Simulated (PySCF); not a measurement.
```xyz
28

O      1.1345     1.9602     1.1690
C      1.5640     0.9708     0.6103
C      0.6757    -0.0563    -0.0112
C     -0.6757     0.0560     0.0116
S     -1.5603     1.3710     0.7441
C     -3.0974     0.6317     0.2686
C     -4.3580     1.1603     0.5347
C     -5.4775     0.4556     0.0922
C     -5.3527    -0.7537    -0.6031
C     -4.0910    -1.2762    -0.8657
C     -2.9668    -0.5774    -0.4264
C     -1.5640    -0.9710    -0.6100
O     -1.1345    -1.9605    -1.1685
S      1.5603    -1.3712    -0.7439
C      3.0974    -0.6317    -0.2685
C      4.3580    -1.1602    -0.5349
C      5.4775    -0.4554    -0.0925
C      5.3527     0.7538     0.6028
C      4.0910     1.2762     0.8656
C      2.9668     0.5773     0.4265
H     -4.4702     2.1023     1.0758
H     -6.4727     0.8592     0.2944
H     -6.2475    -1.2828    -0.9370
H     -3.9540    -2.2164    -1.4049
H      4.4702    -2.1022    -1.0760
H      6.4727    -0.8590    -0.2948
H      6.2475     1.2830     0.9367
H      3.9540     2.2164     1.4050
```

Charge 0, multiplicity 1.

Task: Give the Mulliken and meta-Löwdin atomic charges from ωB97X-D3(BJ)/def2-SVP // PBE0-D3(BJ)/def2-SVP (PySCF 2.14.0).

Result: 
```tsv
atom	Mulliken (e)	meta-Löwdin (e)
O1	-0.18	-0.40
C2	0.21	0.34
C3	-0.17	-0.11
C4	-0.17	-0.11
S5	0.18	0.20
C6	-0.03	-0.05
C7	-0.03	-0.12
C8	0.02	-0.07
C9	-0.01	-0.11
C10	0.01	-0.06
C11	-0.07	-0.07
C12	0.21	0.34
O13	-0.18	-0.40
S14	0.18	0.20
C15	-0.03	-0.05
C16	-0.03	-0.12
C17	0.02	-0.07
C18	-0.01	-0.11
C19	0.01	-0.06
C20	-0.07	-0.07
H21	0.01	0.11
H22	0.02	0.11
H23	0.02	0.11
H24	0.02	0.12
H25	0.01	0.11
H26	0.02	0.11
H27	0.02	0.11
H28	0.02	0.12
```
